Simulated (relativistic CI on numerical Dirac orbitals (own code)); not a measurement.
**Line list: Electric-dipole lines, Rf102+**

Calculated at this level of theory: Dirac-Coulomb-Breit CI, orbitals from a KLI potential per configuration, model QED, unscaled Slater integrals (own radial code, finite nucleus).

Configurations in the expansion: 1s2, 1s 2s, 1s 2p, 1s 3s, 1s 3p, 1s 3d, 1s 4s, 1s 4p, 1s 4d, 1s 4f, 1s 5s, 1s 5p, 1s 5d, 1s 5f, 1s 5g, 1s 6s, 1s 6p, 1s 6d, 2s2. Levels of other configurations are missing.

| λ vac (nm) | Lower | Upper | A (s⁻¹) | gf | Branching (%) |
| --- | --- | --- | --- | --- | --- |
| 0.04311 | 1s 2p 3P°_1 [3] | 1s 3d 3D_2 [13] | 7.60e+15 | 1.06e+00 | 81.0 |
| 0.05853 | 1s 2p 3P°_2 [6] | 1s 3d 3D_3 [16] | 7.10e+15 | 2.55e+00 | 98.0 |
| 0.05871 | 1s 2p 1P°_1 [7] | 1s 3d 1D_2 [17] | 6.37e+15 | 1.65e+00 | 82.8 |
| 0.11854 | 1s 3d 3D_3 [16] | 1s 5f 3F°_4 [45] | 5.13e+14 | 9.73e-01 | 60.4 |
| 0.15010 | 1s 2s 3S_1 [2] | 1s 2p 3P°_2 [6] | 3.79e+14 | 6.39e-01 | 39.3 |
| 0.16204 | 1s 3p 3P°_2 [12] | 1s 4d 3D_3 [27] | 7.74e+14 | 2.13e+00 | 24.6 |
| 0.16216 | 1s 3d 3D_2 [13] | 1s 4f 3F°_3 [26] | 1.55e+15 | 4.28e+00 | 89.5 |
| 0.16237 | 1s 3d 3D_1 [14] | 1s 4f 3F°_2 [28] | 1.39e+15 | 2.75e+00 | 80.5 |
| 0.16248 | 1s 3p 1P°_1 [15] | 1s 4d 1D_2 [29] | 6.97e+14 | 1.38e+00 | 20.4 |
| 0.17228 | 1s 3d 3D_3 [16] | 1s 4f 3F°_4 [30] | 1.54e+15 | 6.17e+00 | 95.4 |
| 0.17241 | 1s 3d 1D_2 [17] | 1s 4f 1F°_3 [31] | 1.47e+15 | 4.57e+00 | 90.9 |
| 0.34842 | 1s 4p 3P°_2 [22] | 1s 5d 3D_3 [41] | 1.57e+14 | 2.00e+00 | 9.5 |
| 0.34868 | 1s 4d 3D_2 [23] | 1s 5f 3F°_3 [40] | 2.76e+14 | 3.53e+00 | 30.2 |
| 0.34907 | 1s 4d 3D_1 [24] | 1s 5f 3F°_2 [42] | 2.49e+14 | 2.27e+00 | 27.2 |
| 0.34925 | 1s 4p 1P°_1 [25] | 1s 5d 1D_2 [43] | 1.42e+14 | 1.30e+00 | 7.9 |
| 0.36745 | 1s 4f 3F°_3 [26] | 1s 5g 3G_4 [44] | 4.76e+14 | 8.67e+00 | 93.7 |
| 0.36747 | 1s 4d 3D_3 [27] | 1s 5f 3F°_4 [45] | 2.91e+14 | 5.29e+00 | 34.2 |
| 0.36761 | 1s 4f 3F°_2 [28] | 1s 5g 3G_3 [46] | 4.53e+14 | 6.42e+00 | 89.2 |
| 0.36772 | 1s 4d 1D_2 [29] | 1s 5f 1F°_3 [47] | 2.77e+14 | 3.93e+00 | 32.6 |
| 0.37615 | 1s 4f 3F°_4 [30] | 1s 5g 3G_5 [48] | 4.77e+14 | 1.11e+01 | 97.1 |
| 0.37627 | 1s 4f 1F°_3 [31] | 1s 5g 1G_4 [49] | 4.64e+14 | 8.86e+00 | 94.4 |
| 0.50512 | 1s 3s 3S_1 [8] | 1s 3p 3P°_2 [12] | 6.21e+13 | 1.19e+00 | 3.4 |
| 0.50948 | 1s 3p 3P°_1 [9] | 1s 3d 3D_2 [13] | 4.22e+13 | 8.22e-01 | 0.4 |
| 0.64211 | 1s 5p 3P°_2 [36] | 1s 6d 3D_3 [58] | 4.57e+13 | 1.98e+00 | 4.7 |
| 1.2206 | 1s 4s 3S_1 [18] | 1s 4p 3P°_2 [22] | 1.51e+13 | 1.69e+00 | 1.3 |
| 1.2292 | 1s 4p 3P°_1 [19] | 1s 4d 3D_2 [23] | 1.29e+13 | 1.46e+00 | 0.3 |
| 2.4273 | 1s 5s 3S_1 [32] | 1s 5p 3P°_2 [36] | 4.91e+12 | 2.17e+00 | 0.7 |
| 2.4427 | 1s 5p 3P°_1 [33] | 1s 5d 3D_2 [37] | 4.51e+12 | 2.02e+00 | 0.2 |
| 4.2558 | 1s 6s 3S_1 [50] | 1s 6p 3P°_2 [54] | 1.94e+12 | 2.64e+00 | 0.4 |
| 4.2812 | 1s 6p 3P°_1 [51] | 1s 6d 3D_2 [55] | 1.84e+12 | 2.53e+00 | 0.1 |

Terms are leading LS components. Brackets give the number of a level in order of energy, since labels repeat. The list gives strong lines, with weight on those to low levels, without lines whose two gauges differ by over a factor of 2.5, among the lowest 59 of 60 levels, so that lines to higher ones, which can be the strongest, are missing. Levels whose partners in the same complex of configurations lie outside the list can be far off, and so can their lines. Rates are taken at the computed energies, electric ones in the length gauge.

At this charge energies of transitions that change n are usually good to better than 1 %, and those within a shell (Δn = 0) to a few per cent.

LS names give the leading component of a level, which can be under half, so a name can repeat, a term be missing and a line seem to break the LS rules.

Cost: a run of the calculation behind this took 2.7 s of wall time on one thread (processor not recorded).
